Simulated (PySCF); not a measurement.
Field gradients from PBE0/pcSseg-1 densities (PySCF, non-relativistic) at GFN2-xTB geometries, isolated species, one conformer each; χzz is the principal value of largest magnitude, with Q(14N) = 0.02044 b, Q(35Cl) = −0.0817 b, Q(17O) = −0.0256 b. GFN2-xTB bond lengths can be off by several hundredths of an ångström, more for odd bonds, and the gradients follow them. With a basis this small, the couplings can be 20 % off.

**Question.** These 14N couplings (χzz in MHz, η) are listed in rising order: (-5.523, 0.41); (-5.111, 0.35); (-4.731, 0.09); (-4.540, 0.33); (-3.385, 0.53); (-2.897, 0.19). Assign them to: N7 (pyridine-type nitrogen) in `[CH3:1][C:2]([CH3:3])([CH3:4])[CH2:5][n:6]1[n:7][cH:8][cH:9][n:10]1`; N1 (silicon-bound nitrogen) in `[NH2:1][SiH2:2][CH2:3][CH2:4][NH:5][CH2:6][C:7]([F:8])([F:9])[F:10]`; the pyridine-type nitrogen of `S[SiH2][SiH2]c1cccnc1`; the nitrile nitrogen of `N#C/C=C(/Cl)CCl`; N5 (pyrrole-type nitrogen) in `[CH3:1][CH2:2][CH2:3][CH2:4][n:5]1[n:6][cH:7][c:8]([CH3:9])[n:10]1`; N6 (pyrrole-type nitrogen) in `[CH3:1][c:2]1[n:3][n:4][cH:5][n:6]1[C:7]([CH3:8])([CH3:9])[CH3:10]`.

**Answer.** -5.523 MHz, η 0.41: the pyridine-type nitrogen of `S[SiH2][SiH2]c1cccnc1`; -5.111 MHz, η 0.35: N7 (pyridine-type nitrogen) in `[CH3:1][C:2]([CH3:3])([CH3:4])[CH2:5][n:6]1[n:7][cH:8][cH:9][n:10]1`; -4.731 MHz, η 0.09: the nitrile nitrogen of `N#C/C=C(/Cl)CCl`; -4.540 MHz, η 0.33: N1 (silicon-bound nitrogen) in `[NH2:1][SiH2:2][CH2:3][CH2:4][NH:5][CH2:6][C:7]([F:8])([F:9])[F:10]`; -3.385 MHz, η 0.53: N5 (pyrrole-type nitrogen) in `[CH3:1][CH2:2][CH2:3][CH2:4][n:5]1[n:6][cH:7][c:8]([CH3:9])[n:10]1`; -2.897 MHz, η 0.19: N6 (pyrrole-type nitrogen) in `[CH3:1][c:2]1[n:3][n:4][cH:5][n:6]1[C:7]([CH3:8])([CH3:9])[CH3:10]`.

**Question.** These 35Cl couplings (χzz in MHz, η) are listed in rising order: (-83.16, 0.06); (-76.29, 0.15); (-73.00, 0.02); (-61.32, 0.31). Assign them to: the chlorine bonded to C of `CC/C=C\C(=O)Cl`; the vinyl chlorine of `CC(C)C(Cl)=C=O`; the alkyl chlorine of `C=C[C@H](Cl)CC`; Cl5 (vinyl chlorine) in `[N:1]#[C:2]/[CH:3]=[C:4](/[Cl:5])[CH2:6][Cl:7]`.

**Answer.** -83.16 MHz, η 0.06: the vinyl chlorine of `CC(C)C(Cl)=C=O`; -76.29 MHz, η 0.15: Cl5 (vinyl chlorine) in `[N:1]#[C:2]/[CH:3]=[C:4](/[Cl:5])[CH2:6][Cl:7]`; -73.00 MHz, η 0.02: the alkyl chlorine of `C=C[C@H](Cl)CC`; -61.32 MHz, η 0.31: the chlorine bonded to C of `CC/C=C\C(=O)Cl`.

**Question.** These 17O couplings (χzz in MHz, η) are listed in rising order: (-11.63, 0.68); (7.701, 0.44); (9.412, 0.35). Assign them to: the oxygen bonded to C of `CC(C)C(Cl)=C=O`; O2 (aryl ether oxygen) in `[CH3:1][O:2][c:3]1[cH:4][cH:5][cH:6][c:7]([C:8](=[O:9])[Cl:10])[cH:11]1`; the carbonyl oxygen of `CC/C=C\C(=O)Cl`.

**Answer.** -11.63 MHz, η 0.68: O2 (aryl ether oxygen) in `[CH3:1][O:2][c:3]1[cH:4][cH:5][cH:6][c:7]([C:8](=[O:9])[Cl:10])[cH:11]1`; 7.701 MHz, η 0.44: the oxygen bonded to C of `CC(C)C(Cl)=C=O`; 9.412 MHz, η 0.35: the carbonyl oxygen of `CC/C=C\C(=O)Cl`.

All sites together:

| nucleus | site | Vzz (au) | η | χzz (MHz) |
| --- | --- | --- | --- | --- |
| 14N | N7 (pyridine-type nitrogen) in [CH3:1][C:2]([CH3:3])([CH3:4])[CH2:5][n:6]1[n:7][cH:8][cH:9][n:10]1 | -1.064 | 0.35 | -5.111 |
| 14N | N1 (silicon-bound nitrogen) in [NH2:1][SiH2:2][CH2:3][CH2:4][NH:5][CH2:6][C:7]([F:8])([F:9])[F:10] | -0.945 | 0.33 | -4.540 |
| 14N | the pyridine-type nitrogen of S[SiH2][SiH2]c1cccnc1 | -1.150 | 0.41 | -5.523 |
| 14N | the nitrile nitrogen of N#C/C=C(/Cl)CCl | -0.985 | 0.09 | -4.731 |
| 14N | N5 (pyrrole-type nitrogen) in [CH3:1][CH2:2][CH2:3][CH2:4][n:5]1[n:6][cH:7][c:8]([CH3:9])[n:10]1 | -0.705 | 0.53 | -3.385 |
| 14N | N6 (pyrrole-type nitrogen) in [CH3:1][c:2]1[n:3][n:4][cH:5][n:6]1[C:7]([CH3:8])([CH3:9])[CH3:10] | -0.603 | 0.19 | -2.897 |
| 35Cl | the chlorine bonded to C of CC/C=C\C(=O)Cl | 3.194 | 0.31 | -61.32 |
| 35Cl | the vinyl chlorine of CC(C)C(Cl)=C=O | 4.332 | 0.06 | -83.16 |
| 35Cl | the alkyl chlorine of C=C[C@H](Cl)CC | 3.803 | 0.02 | -73.00 |
| 35Cl | Cl5 (vinyl chlorine) in [N:1]#[C:2]/[CH:3]=[C:4](/[Cl:5])[CH2:6][Cl:7] | 3.974 | 0.15 | -76.29 |
| 17O | the oxygen bonded to C of CC(C)C(Cl)=C=O | -1.280 | 0.44 | 7.701 |
| 17O | O2 (aryl ether oxygen) in [CH3:1][O:2][c:3]1[cH:4][cH:5][cH:6][c:7]([C:8](=[O:9])[Cl:10])[cH:11]1 | 1.934 | 0.68 | -11.63 |
| 17O | the carbonyl oxygen of CC/C=C\C(=O)Cl | -1.565 | 0.35 | 9.412 |

Cost: 10 timed runs behind this (PBE0/pcSseg-1 NMR shielding; inputs of 10 to 23 atoms) needed 14 to 90 s of wall time each (median 55 s), on one thread of various Arm Neoverse and Intel Xeon processors (where recorded). Some hosts were shared with other jobs.
